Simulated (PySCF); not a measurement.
PySCF input for Si(H)2(F)(NHSiH3) (FH6NSi2), SMILES F[SiH2]N[SiH3], PBE/def2-TZVP. Coordinates come from a PBE0-D3(BJ)/def2-SVP optimisation. The values are those of a single conformer.

```python
import numpy as np
from pyscf import gto, scf, dft, lo
from pyscf.data import radii
from pyscf.prop.polarizability import rks as pol

mol = gto.M(
    atom='''
    Si    0.95307982   -0.78756263   -0.17309256
    F     2.10815264    0.05960774    0.60070654
    N    -0.34984236    0.20766907   -0.69269051
    Si   -1.79094942    0.65745542    0.18898142
    H     0.43374993   -1.78566801    0.79536418
    H     1.61104724   -1.39168616   -1.36140980
    H    -0.20478205    0.68855509   -1.57765298
    H    -3.01128251    0.43710096   -0.64561187
    H    -1.78120262    2.09284608    0.60837057
    H    -1.84183297   -0.20980002    1.40097076
    ''',
    basis='def2-TZVP',
    charge=0,
    spin=0,
    max_memory=1600,
    verbose=4,
)
mf = dft.RKS(mol, xc='pbe').density_fit(auxbasis='def2-universal-jkfit')
mf.grids.level = 3
mf.conv_tol = 1e-10
mf.max_cycle = 100
mf.kernel()
mf.analyze()

# [left out here: the lines that compute and print the populations, bond orders and multipoles]
```

Program output:

```
PySCF version 2.14.0

[INPUT] verbose = 4
[INPUT] num. atoms = 10
[INPUT] num. electrons = 50
[INPUT] charge = 0
[INPUT] spin (= nelec alpha-beta = 2S) = 0
[INPUT] symmetry False subgroup None
[INPUT] Mole.unit = angstrom
[INPUT] Symbol           X                Y                Z      unit          X                Y                Z       unit  Magmom
[INPUT]  1 Si     0.953079820000  -0.787562630000  -0.173092560000 AA    1.801059834650  -1.488277676642  -0.327097532600 Bohr   0.0
[INPUT]  2 F      2.108152640000   0.059607740000   0.600706540000 AA    3.983831118379   0.112642303504   1.135170841835 Bohr   0.0
[INPUT]  3 N     -0.349842360000   0.207669070000  -0.692690510000 AA   -0.661106247171   0.392437666843  -1.308995352985 Bohr   0.0
[INPUT]  4 Si    -1.790949420000   0.657455420000   0.188981420000 AA   -3.384403906749   1.242410682911   0.357123126431 Bohr   0.0
[INPUT]  5 H      0.433749930000  -1.785668010000   0.795364180000 AA    0.819668574249  -3.374423488297   1.503020469489 Bohr   0.0
[INPUT]  6 H      1.611047240000  -1.391686160000  -1.361409800000 AA    3.044438057336  -2.629905693748  -2.572691665299 Bohr   0.0
[INPUT]  7 H     -0.204782050000   0.688555090000  -1.577652980000 AA   -0.386981989727   1.301180541775  -2.981332051804 Bohr   0.0
[INPUT]  8 H     -3.011282510000   0.437100960000  -0.645611870000 AA   -5.690499227593   0.826001103184  -1.220029617068 Bohr   0.0
[INPUT]  9 H     -1.781202620000   2.092846080000   0.608370570000 AA   -3.365985124158   3.954905912070   1.149653759546 Bohr   0.0
[INPUT] 10 H     -1.841832970000  -0.209800020000   1.400970760000 AA   -3.480559880494  -0.396464578728   2.647451044924 Bohr   0.0

nuclear repulsion = 225.309799297163
number of shells = 72
number of NR pGTOs = 266
number of NR cGTOs = 172
basis = def2-TZVP
ecp = {}


[settings echo left out]
init E= -736.901931633661
  HOMO = -0.315467696397981  LUMO = -0.0580445278877884  gap/eV = 7.00484
cycle= 1 E= -736.808258227325  delta_E= 0.0937  |g|= 0.764  |ddm|= 2.35
  HOMO = -0.146395469223472  LUMO = -0.00955058336724846  gap/eV = 3.72374
cycle= 2 E= -736.441513275215  delta_E= 0.367  |g|= 1.61  |ddm|=  1.4
  HOMO = -0.248708031178354  LUMO = -0.0316928338535472  gap/eV = 5.90528
cycle= 3 E= -736.907601136163  delta_E= -0.466  |g|= 0.106  |ddm|= 1.06
  HOMO = -0.249443654999902  LUMO = -0.0316840847422517  gap/eV = 5.92554
cycle= 4 E= -736.909608645199  delta_E= -0.00201  |g|= 0.0522  |ddm|= 0.0996
  HOMO = -0.245159830283568  LUMO = -0.0311566390890668  gap/eV = 5.82332
cycle= 5 E= -736.909944071026  delta_E= -0.000335  |g|= 0.0255  |ddm|= 0.0377
  HOMO = -0.247856519550876  LUMO = -0.0319545719706831  gap/eV = 5.87499
cycle= 6 E= -736.910091068454  delta_E= -0.000147  |g|= 0.00329  |ddm|= 0.0175
  HOMO = -0.247525151843272  LUMO = -0.0317243381573211  gap/eV = 5.87224
cycle= 7 E= -736.910093809998  delta_E= -2.74e-06  |g|= 0.000554  |ddm|= 0.00281
  HOMO = -0.247520550853954  LUMO = -0.0317228687091007  gap/eV = 5.87215
cycle= 8 E= -736.910093890242  delta_E= -8.02e-08  |g|= 0.000147  |ddm|= 0.000555
  HOMO = -0.247535953402658  LUMO = -0.0317295349990903  gap/eV = 5.87239
cycle= 9 E= -736.910093896227  delta_E= -5.99e-09  |g|= 3.7e-05  |ddm|= 0.000182
  HOMO = -0.24753722646938  LUMO = -0.031730464737469  gap/eV = 5.87240
cycle= 10 E= -736.910093896608  delta_E= -3.81e-10  |g|= 5.5e-06  |ddm|= 3.86e-05
  HOMO = -0.24753696951051  LUMO = -0.0317302354797498  gap/eV = 5.87240
cycle= 11 E= -736.910093896617  delta_E= -9.32e-12  |g|= 1.96e-06  |ddm|= 5.77e-06
  HOMO = -0.247536899549312  LUMO = -0.0317302912023963  gap/eV = 5.87240
Extra cycle  E= -736.910093896616  delta_E= 1.59e-12  |g|= 2.55e-06  |ddm|= 3.62e-06
converged SCF energy = -736.910093896616
**** SCF Summaries ****
Total Energy =                        -736.910093896615535
Nuclear Repulsion Energy =             225.309799297163380
One-electron Energy =                -1469.015934010555611
Two-electron Energy =                  506.796040816776724
Two-electron Coulomb Energy =          567.850623408433989
DFT Exchange-Correlation Energy =      -61.054582591657251
HOMO-LUMO gap [eV] =                     5.872396925394869
**** MO energy ****
MO #1   energy= -65.4391162664131  occ= 2
MO #2   energy= -65.4153270211646  occ= 2
MO #3   energy= -24.2371076424241  occ= 2
MO #4   energy= -13.9837621464082  occ= 2
MO #5   energy= -5.0812213809405   occ= 2
MO #6   energy= -5.06173466428814  occ= 2
MO #7   energy= -3.49295799702898  occ= 2
MO #8   energy= -3.49111192736478  occ= 2
MO #9   energy= -3.4900314581395   occ= 2
MO #10  energy= -3.47252993245091  occ= 2
MO #11  energy= -3.47123698083359  occ= 2
MO #12  energy= -3.4708997433581   occ= 2
MO #13  energy= -1.06979489274764  occ= 2
MO #14  energy= -0.781686345692265 occ= 2
MO #15  energy= -0.508822289555884 occ= 2
MO #16  energy= -0.494866837863637 occ= 2
MO #17  energy= -0.424916783724825 occ= 2
MO #18  energy= -0.391169277225042 occ= 2
[...]
MO #170 energy= 11.2151145381531   occ= 0
MO #171 energy= 31.5319609940157   occ= 0
MO #172 energy= 56.4233583254877   occ= 0
 ** Mulliken pop on meta-lowdin orthogonal AOs  **
 ** Mulliken pop  **
pop of  0 Si 1s           1.99998
pop of  0 Si 2s           1.99957
pop of  0 Si 3s           0.98397
pop of  0 Si 4s           0.00646
pop of  0 Si 5s           0.00043
pop of  0 Si 2px          1.99979
pop of  0 Si 2py          1.99979
pop of  0 Si 2pz          1.99980
pop of  0 Si 3px          0.56109
pop of  0 Si 3py          0.62842
pop of  0 Si 3pz          0.75533
pop of  0 Si 4px          0.01128
pop of  0 Si 4py          0.01178
pop of  0 Si 4pz          0.01166
pop of  0 Si 5px          0.00185
pop of  0 Si 5py          0.00110
pop of  0 Si 5pz          0.00093
pop of  0 Si 6px          0.00021
pop of  0 Si 6py          0.00015
pop of  0 Si 6pz          0.00011
pop of  0 Si 3dxy         0.01150
pop of  0 Si 3dyz         0.01016
pop of  0 Si 3dz^2        0.00995
pop of  0 Si 3dxz         0.01166
pop of  0 Si 3dx2-y2      0.01473
pop of  0 Si 4dxy         0.00274
pop of  0 Si 4dyz         0.00293
pop of  0 Si 4dz^2        0.00105
pop of  0 Si 4dxz         0.00337
pop of  0 Si 4dx2-y2      0.00162
pop of  0 Si 4f-3         0.00039
pop of  0 Si 4f-2         0.00109
pop of  0 Si 4f-1         0.00039
pop of  0 Si 4f+0         0.00019
pop of  0 Si 4f+1         0.00023
pop of  0 Si 4f+2         0.00072
pop of  0 Si 4f+3         0.00062
pop of  1 F 1s            1.99995
pop of  1 F 2s            1.85363
pop of  1 F 3s            0.00304
pop of  1 F 4s            0.00049
pop of  1 F 5s            0.00008
pop of  1 F 2px           1.85031
pop of  1 F 2py           1.87803
pop of  1 F 2pz           1.89320
pop of  1 F 3px           0.00147
pop of  1 F 3py           0.00174
pop of  1 F 3pz           0.00226
pop of  1 F 4px           0.00077
pop of  1 F 4py           0.00038
pop of  1 F 4pz           0.00039
pop of  1 F 3dxy          0.00223
pop of  1 F 3dyz          0.00124
pop of  1 F 3dz^2         0.00102
pop of  1 F 3dxz          0.00194
pop of  1 F 3dx2-y2       0.00142
pop of  1 F 4dxy          0.00043
pop of  1 F 4dyz          0.00023
pop of  1 F 4dz^2         0.00017
pop of  1 F 4dxz          0.00035
pop of  1 F 4dx2-y2       0.00024
pop of  1 F 4f-3          0.00006
pop of  1 F 4f-2          0.00008
pop of  1 F 4f-1          0.00002
pop of  1 F 4f+0          0.00003
pop of  1 F 4f+1          0.00003
pop of  1 F 4f+2          0.00003
pop of  1 F 4f+3          0.00004
pop of  2 N 1s            1.99990
pop of  2 N 2s            1.35693
pop of  2 N 3s            0.00118
pop of  2 N 4s            0.00243
pop of  2 N 5s            0.00020
pop of  2 N 2px           1.45533
pop of  2 N 2py           1.54737
pop of  2 N 2pz           1.37211
pop of  2 N 3px           0.00452
pop of  2 N 3py           0.01029
pop of  2 N 3pz           0.00456
pop of  2 N 4px           0.00168
pop of  2 N 4py           0.00072
pop of  2 N 4pz           0.00065
pop of  2 N 3dxy          0.00168
pop of  2 N 3dyz          0.00128
pop of  2 N 3dz^2         0.00020
pop of  2 N 3dxz          0.00077
pop of  2 N 3dx2-y2       0.00061
pop of  2 N 4dxy          0.00038
pop of  2 N 4dyz          0.00017
pop of  2 N 4dz^2         0.00017
pop of  2 N 4dxz          0.00013
pop of  2 N 4dx2-y2       0.00018
pop of  2 N 4f-3          0.00042
pop of  2 N 4f-2          0.00042
pop of  2 N 4f-1          0.00042
pop of  2 N 4f+0          0.00021
pop of  2 N 4f+1          0.00011
pop of  2 N 4f+2          0.00031
pop of  2 N 4f+3          0.00035
pop of  3 Si 1s           1.99998
pop of  3 Si 2s           1.99956
pop of  3 Si 3s           1.06791
pop of  3 Si 4s           0.00372
pop of  3 Si 5s           0.00028
pop of  3 Si 2px          1.99978
pop of  3 Si 2py          1.99979
pop of  3 Si 2pz          1.99978
pop of  3 Si 3px          0.67011
pop of  3 Si 3py          0.85148
pop of  3 Si 3pz          0.77501
pop of  3 Si 4px          0.00828
pop of  3 Si 4py          0.00902
pop of  3 Si 4pz          0.00897
pop of  3 Si 5px          0.00113
pop of  3 Si 5py          0.00056
pop of  3 Si 5pz          0.00069
pop of  3 Si 6px          0.00014
pop of  3 Si 6py          0.00008
pop of  3 Si 6pz          0.00010
pop of  3 Si 3dxy         0.00540
pop of  3 Si 3dyz         0.00904
pop of  3 Si 3dz^2        0.00530
pop of  3 Si 3dxz         0.00669
pop of  3 Si 3dx2-y2      0.01197
pop of  3 Si 4dxy         0.00036
pop of  3 Si 4dyz         0.00142
pop of  3 Si 4dz^2        0.00107
pop of  3 Si 4dxz         0.00195
pop of  3 Si 4dx2-y2      0.00226
pop of  3 Si 4f-3         0.00044
pop of  3 Si 4f-2         0.00011
pop of  3 Si 4f-1         0.00032
pop of  3 Si 4f+0         0.00022
pop of  3 Si 4f+1         0.00004
pop of  3 Si 4f+2         0.00106
pop of  3 Si 4f+3         0.00025
pop of  4 H 1s            1.09916
pop of  4 H 2s            0.00345
pop of  4 H 3s            0.00096
pop of  4 H 2px           0.00063
pop of  4 H 2py           0.00179
pop of  4 H 2pz           0.00224
pop of  5 H 1s            1.10143
pop of  5 H 2s            0.00366
pop of  5 H 3s            0.00101
pop of  5 H 2px           0.00123
pop of  5 H 2py           0.00063
pop of  5 H 2pz           0.00275
pop of  6 H 1s            0.74304
pop of  6 H 2s            0.00457
pop of  6 H 3s            0.00389
pop of  6 H 2px           0.00052
pop of  6 H 2py           0.00091
pop of  6 H 2pz           0.00073
pop of  7 H 1s            1.08717
pop of  7 H 2s            0.00324
pop of  7 H 3s            0.00105
pop of  7 H 2px           0.00233
pop of  7 H 2py           0.00010
pop of  7 H 2pz           0.00143
pop of  8 H 1s            1.09000
pop of  8 H 2s            0.00338
pop of  8 H 3s            0.00125
pop of  8 H 2px           0.00011
pop of  8 H 2py           0.00360
pop of  8 H 2pz           0.00029
pop of  9 H 1s            1.07411
pop of  9 H 2s            0.00303
pop of  9 H 3s            0.00049
pop of  9 H 2px           0.00006
pop of  9 H 2py           0.00118
pop of  9 H 2pz           0.00229
 [note: PySCF takes these on meta-Lowdin orbitals]
 ** Mulliken atomic charges  **
charge of    0Si =      0.95298
charge of    1F =     -0.49529
charge of    2N =     -0.76569
charge of    3Si =      0.55572
charge of    4H =     -0.10824
charge of    5H =     -0.11072
charge of    6H =      0.24635
charge of    7H =     -0.09532
charge of    8H =     -0.09863
charge of    9H =     -0.08116
Dipole moment(X, Y, Z, Debye): -1.05608,  0.00827, -1.36709
Mulliken charges [ 0.4677 -0.2937 -0.4348  0.2119 -0.0421 -0.0475  0.2172 -0.0302 -0.0296
 -0.019 ] spin [0. 0. 0. 0. 0. 0. 0. 0. 0. 0.]
lowdin charges [ 0.0588 -0.0066 -0.2076  0.1625 -0.0367 -0.0436  0.1819 -0.0405 -0.0413
 -0.027 ] spin [0. 0. 0. 0. 0. 0. 0. 0. 0. 0.]
meta_lowdin charges [ 0.953  -0.4953 -0.7657  0.5557 -0.1082 -0.1107  0.2464 -0.0953 -0.0986
 -0.0812] spin [0. 0. 0. 0. 0. 0. 0. 0. 0. 0.]
IAO charges [ 1.1177 -0.5301 -0.9167  0.7036 -0.1426 -0.1447  0.2778 -0.1255 -0.1298
 -0.1096] spin [0. 0. 0. 0. 0. 0. 0. 0. 0. 0.]
bond order Si1-F2: Mayer 1.132, Wiberg (Lowdin) 1.731
bond order Si1-N3: Mayer 1.187, Wiberg (Lowdin) 1.491
bond order Si1-Si4: Mayer 0.074, Wiberg (Lowdin) 0.230
bond order N3-Si4: Mayer 1.110, Wiberg (Lowdin) 1.417
bond order Si1-H5: Mayer 0.933, Wiberg (Lowdin) 0.929
bond order Si1-H6: Mayer 0.926, Wiberg (Lowdin) 0.934
bond order Si1-H7: Mayer 0.027, Wiberg (Lowdin) 0.104
bond order N3-H7: Mayer 0.890, Wiberg (Lowdin) 0.876
bond order Si4-H8: Mayer 0.935, Wiberg (Lowdin) 0.961
bond order Si4-H9: Mayer 0.931, Wiberg (Lowdin) 0.962
bond order Si4-H10: Mayer 0.947, Wiberg (Lowdin) 0.949
dipole / D [-1.0561  0.0083 -1.3671] traceless quadrupole (Buckingham) / D A [[-4.7839 -1.7037 -2.4991]
 [-1.7037  1.3547 -2.5973]
 [-2.4991 -2.5973  3.4291]]
ESP charges [ 0.4828 -0.2415 -0.6137  0.3074 -0.0532 -0.0815  0.3627 -0.0731 -0.0573
 -0.0325]
Isotropic polarizability 60.0085557484
Polarizability anisotropy 10.6057143397
 [note: both in bohr^3. This anisotropy is taken from the diagonal elements alone and depends on the axes; the off-diagonal ones (xy -7.99, xz -1.95, yz 0.32) make the rotation-invariant anisotropy considerably larger]
```

The calculation finished and met its thresholds.
